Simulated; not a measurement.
`[NH2][Zn][Br]` + CH₃SH → `C[S][Zn][Br]` + NH₃  (ligand exchange at a Zn–N bond)

Computed with an electronic-structure code on PBE0-D4/def2-TZVP structures; ΔE is electronic, products minus reactants. CCSD(T)/CBS adds triple-zeta CCSD(T) − MP2 to the extrapolated MP2 energy (def2 sets, frozen cores). This one scheme is used for every species. DFT in def2-TZVPP. B3LYP here is the variant with VWN-RPA as its local correlation; programs differ in this. HSE06 is defined as in plane-wave codes. For Br outer-core shells are correlated without core-valence functions, which leaves a few kJ/mol of doubt a bond. Scalar relativity is left out up to krypton. Each species was taken in one conformer, which may not be the lowest.

```tsv
level	ΔE (kJ/mol)
B3LYP-D4	-71.2
r2SCANh-D4	-73.1
r2SCAN0-D4	-74.7
HSE06-D4	-75.0
CAM-B3LYP	-63.1
RPA@PBE/def2-TZVPP	-58.0
CCSD(T)/def2-SVP	-70.2
HF/def2-TZVPP	-75.1
```

Task: What does CCSD(T)/CBS give? (Estimate.)

Result: The calculation gave: -71.7 kJ/mol. The listed levels differ from it by 0.5, -1.4, -3.0, -3.3, 8.6, 13.7, 1.5, -3.4 kJ/mol.

Largest T1 diagnostic among the species: 0.012.

The D4 term adds −3.6 kJ/mol with B3LYP and −2.1 kJ/mol with PBE0; it sums over pairs of atoms, weighted by their polarisabilities, and B3LYP, whose exchange is more repulsive, gets the larger term. From PBE to PBE0 (25 % exact exchange), in def2-TZVPP and without D4, ΔE moves by −3.2 kJ/mol.

CCSD(T)/CBS has its own doubt, a few kJ/mol and more with outer-core shells, so smaller differences from it don't rank the levels.

Wall-clock times of runs on species here (4 to 7 atoms): CCSD(T)/def2-SVP single point (2 runs), 0.2 to 0.51 s each; CCSD(T)/def2-TZVPP single point (2 runs), 1.4 to 1.6 s each; r2SCANh-D4/def2-TZVPP single point (4 runs), 0.65 to 6.5 s each; PBE0-D4/def2-TZVP vibrational analysis (4 runs), 7.5 to 88 s each. They ran on 2 to 4 threads of various AMD EPYC and Intel Xeon processors (where recorded). Some hosts were shared with other jobs. The program was a development build.
